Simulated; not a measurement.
Pulling on the Si1–H2 bond in HISi (SMILES [SiH]I) (multiplicity 1 held, fragments rigid). Energies count from the point at 1.522 Å.
Geometry at that point (charge 0, multiplicity 1):
| atom | x (Å) | y (Å) | z (Å) |
|---|---|---|---|
| Si | -1.1214 | -0.9327 | 1.2781 |
| H | -2.0942 | -1.3863 | 0.1983 |
| I | 0.3357 | 0.2725 | -0.3414 |

Restricted levels (R-, RO-) in cc, def2 and unpolarised 6-31G sets keep to the state of the molecule at rest. Active spaces are followed from a long bond inwards. Curves can end on different states.

Frozen-core correlation. Filled d and f shells under p-block atoms count as core.

The values were computed with an electronic-structure code. Values without a source in brackets are computed. In def2 rows elements past Kr take small-core potentials, without spin–orbit coupling.

R-PBE/def2-TZVPP gives 398.0 kJ/mol for the energy at R = 4.872 Å.

**Question.** Where do these levels fall relative to PBE: R-r2SCAN/def2-TZVPP, R-wB97X-V/def2-TZVPP, R-MP2/def2-TZVPP, R-CCSD(T)/def2-TZVPP, SC-NEVPT2 on CASSCF(2,2)/def2-TZVPP, FIC-MRCISD+Q on CASSCF(2,2)/def2-TZVPP.

**Answer.** R-r2SCAN/def2-TZVPP 31.7; R-wB97X-V/def2-TZVPP 166.5; R-MP2/def2-TZVPP 43.4; R-CCSD(T)/def2-TZVPP -172.7; SC-NEVPT2 on CASSCF(2,2)/def2-TZVPP -105.2; FIC-MRCISD+Q on CASSCF(2,2)/def2-TZVPP -85.2 kJ/mol. 3 of 6 lie above PBE; the widest gap is to R-CCSD(T)/def2-TZVPP. With the bond this far stretched, CCSD(T) on a closed-shell reference breaks down and falls well below both multireference levels: its value is a failure of the method, not the bond's true energy.

Doubts at one or more of the structures used: a restricted determinant that unrestricted orbitals would lower (R-PBE/def2-TZVPP, R-r2SCAN/def2-TZVPP, R-wB97X-V/def2-TZVPP, R-MP2/def2-TZVPP, R-CCSD(T)/def2-TZVPP); other coupled-cluster roots lie near (R-CCSD(T)/def2-TZVPP); T1 above 0.05 (R-CCSD(T)/def2-TZVPP).
